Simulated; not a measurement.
Values are calculated unless marked as measured or tabulated.
Ce V, 54 electrons, occupied as [Xe].

Code: a radial shooting solver on a logarithmic mesh with Libxc functionals. Model: non-relativistic Kohn-Sham, r2SCAN, spin-unpolarised, spherical densities, point nucleus; meta-GGA in the generalised Kohn-Sham scheme; relativity is left out, which matters for an element this heavy.

Energy parts (eV):
total: -233118.12
kinetic: 233044.90
electron-nucleus: -549422.88
Hartree: 88738.61
exchange-correlation: -5478.75

Orbitals (lengths in bohr, moments of r in powers of bohr; <r^-3> diverges for s and p1/2; r(90%) holds 90 % of the orbital's charge):
orbital  occ.  eigenvalue (eV)  r(90%)  <r^-3>      <r^2>
1s          2        -38405.05  0.0466       -  0.0009170
2s          2        -6028.836   0.172       -    0.01475
2p          6        -5700.411   0.154    6529    0.01103
3s          2        -1340.175   0.428       -    0.09783
3p          6        -1198.108   0.423    1282    0.09267
3d         10        -934.4335   0.396   212.6    0.07605
4s          2        -307.9030   0.951       -     0.4975
4p          6        -254.1410   0.991   275.7     0.5312
4d         10        -160.0183    1.10   38.45     0.6226
5s          2         -75.8925    2.17       -      2.603
5p          6         -60.1172    2.38   46.75      3.095
4f          0         -50.6145    1.53   5.351      1.066
5d          0         -35.5305    2.98   5.102      4.750
6s          0         -26.1575    4.59       -      11.68

The highest occupied level is 5p at -60.117 eV. Virial ratio -V/T = 2.00031. The density falls to 0.001 e/bohr^3 at r = 3.33 bohr. For comparison, the ionisation energy in NIST's Atomic Spectra Database is 65.6 eV (semi-empirical). In exact Kohn-Sham theory the highest level is minus the ionisation energy, but local and semilocal functionals leave it too shallow, through self-interaction and a potential that decays too fast; potentials with the right tail come closer. The electron density at the nucleus is 1.383e+05 e/bohr^3. Summed over all electrons, <r^2> = 35.80 bohr^2, which gives a Langevin (diamagnetic) susceptibility term of -28.4 x 10^-6 cm^3/mol.

The calculation behind this took 0.14 s of wall time on one thread (processor not recorded).
